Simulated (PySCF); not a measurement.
## How the electrostatic solvation energy scales with the dielectric constant

System: pyrrole (C4H5N), singlet, at a GFN2-xTB geometry. Level: HF/6-31G* in PySCF. Sums are taken with unrounded values, so a last digit can differ.

IEF-PCM at a fixed geometry gives E(solvent) - E(gas) = -5.18 kcal/mol in dichloromethane (ε = 8.93). Other solvents: tetrahydrofuran (ε = 7.4257), toluene (ε = 2.3741), n-hexane (ε = 1.8819).

Problem. Estimate the other solvents by scaling with f(ε) = (ε - 1)/(2ε + 1) (Onsager, for a dipole).

Solution. f = 0.4205 for dichloromethane; each estimate is -5.18 × f(ε)/0.4205.
| solvent | f(ε) | estimate (kcal/mol) | IEF-PCM run (kcal/mol) |
|---|---|---|---|
| tetrahydrofuran | 0.4054 | -5.00 | -4.97 |
| toluene | 0.2390 | -2.95 | -2.74 |
| n-hexane | 0.1851 | -2.28 | -2.08 |
The scaling leaves out higher multipoles, the cavity's shape and the solute's polarisation. Cavity and dispersion terms are in neither column.
